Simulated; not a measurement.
Reactions of BH₆NOSi (`BN[SiH2]O`).

Isolated molecules relaxed with PBE0-D4/def2-TZVP; ΔE leaves out vibrations. CCSD(T)/CBS adds triple-zeta CCSD(T) − MP2 to the extrapolated MP2 energy (def2 sets, frozen cores). This one scheme is used for every species. Double bonds are as drawn, so ΔE can hold a change between cis and trans. DFT in def2-TZVPP. B3LYP here is the variant with VWN-RPA as its local correlation; programs differ in this. Elements past krypton have def2 core potentials. For In outer-core shells are correlated without core-valence functions, which leaves a few kJ/mol of doubt a bond. One conformer a species, not always the lowest.

| reaction | CCSD(T)/CBS(def2) (kJ/mol) |
| --- | --- |
| `BN[SiH2]O` + `CN[SiH3]` → `CN([SiH3])[SiH2]O` + `BN` | -17 |
| `BN[SiH2]O` + `CN([SiH3])[SiH2]F` → `BN[SiH2]F` + `CN([SiH3])[SiH2]O` | ? |
| `BN[SiH2]O` + H–F → `O[SiH2]F` + `BN` | ? |
| `BN[SiH2]O` + `CC(=O)O[SiH2]Cl` → `BOC(C)=O` + `O[SiH2]N[SiH2]Cl` | 45 |
| `BN[SiH2]O` + `[CH3][InH][SH]` → `[CH3][In]([SH])[SiH2]O` + `BN` | 36 |
| `BN[SiH2]O` + `F/C(Cl)=C\[SiH3]` → `B/C=C(\F)Cl` + `O[SiH2]N[SiH3]` | 53 |
| `BN[SiH2]O` + `OC(F)B(F)F` → `O[SiH2]B(F)F` + `BNC(O)F` | ? |
| `BN[SiH2]O` + CH₃OH → `BN[SiH3]` + `OCO` | 151 |
| `BN[SiH2]O` + `OCS` → `O[SiH2]OCS` + `BN` | -65 |
| `BN[SiH2]O` + CH₃OH → `BN[SiH2]CO` + H₂O | 120 |

Question: Fill in the missing values. (Best estimate.)

Answer: the program gave: `BN[SiH2]O` + `CN([SiH3])[SiH2]F` → `BN[SiH2]F` + `CN([SiH3])[SiH2]O`: +6.1 kJ/mol; `BN[SiH2]O` + H–F → `O[SiH2]F` + `BN`: -93.6 kJ/mol; `BN[SiH2]O` + `OC(F)B(F)F` → `O[SiH2]B(F)F` + `BNC(O)F`: +96.4 kJ/mol.

Largest T1 diagnostic: 0.015, for `BOC(C)=O`.

Wall times of runs on species here (2 to 14 atoms): PBE0-D4/def2-TZVPP single point (26 runs), 0.15 to 10 s each on 2 to 4 threads, plus one NVIDIA H100 GPU for 2 of the runs; PBE0-D4/def2-TZVP vibrational analysis (16 runs), 0.8 s to 3.6 min each on 2 to 4 threads. They ran on various AMD EPYC, Arm Neoverse and Intel Xeon processors (where recorded). Some hosts and some GPUs were shared with other jobs. The program was a development build.
